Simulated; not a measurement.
Harmonic frequencies (cm⁻¹) at PBE0-D4/def2-TZVP from the program: 113, 179, 201, 364, 458, 512, 555, 632, 666, 803, 827, 891, 929, 950, 1074, 1184, 1272, 1406, 1470, 1586, 2182, 2228, 2979, 3079, 3595, 3686, 3765.

Each molecule was computed in one conformer, which needn't be the lowest.

(1) Which molecule is it?
A. `C[SiH](N)O`
B. `N[SiH2]CO`
C. `B[SiH](C)S`
D. `CN[SiH2]O`

Results:

(1) B.

Wall-clock times of runs on species here: PBE0-D4/def2-TZVP vibrational analysis (4 runs), 2.4 to 5.8 min each. They ran on 2 threads of various Arm Neoverse processors (where recorded). Some shared hosts; development build.
